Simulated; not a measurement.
Neutral protactinium, 91 electrons, occupied as [Rn] 5f2 7s2 7d1 (not the ground configuration). Calculated with a radial shooting solver on a logarithmic mesh with Libxc functionals: scalar-relativistic Kohn-Sham, PBE, spin-unpolarised, spherical densities, finite nucleus; Fermi nuclear charge, rms radius 5.6995 fm.

Normalised radial functions P(r) = r R(r), r in bohr:

r	5f
0.001114	0.0000
0.001583	0.0000
0.002251	0.0000
0.003201	0.0000
0.004552	0.0000
0.006472	0.0000
0.009203	0.0001
0.01309	0.0003
0.01861	0.0009
0.02646	0.0031
0.03762	0.0098
0.05349	0.0283
0.07606	0.0733
0.1082	0.1628
0.1538	0.2942
0.2187	0.3987
0.3109	0.3374
0.4421	0.0195
0.6286	-0.4461
0.8939	-0.7869
1.271	-0.8262
1.807	-0.6339
2.57	-0.3729
3.654	-0.1707
5.195	-0.0567
7.387	-0.0118
10.5	-0.0014
14.94	-0.0001
21.24	0.0000
30.2	0.0000

5f: eigenvalue -6.843 eV, 1 radial node at r = 0.449 bohr, <r> = 1.55 bohr, 90 % of the charge inside 2.54 bohr.

The run behind this took 0.26 s on one thread (processor not recorded).
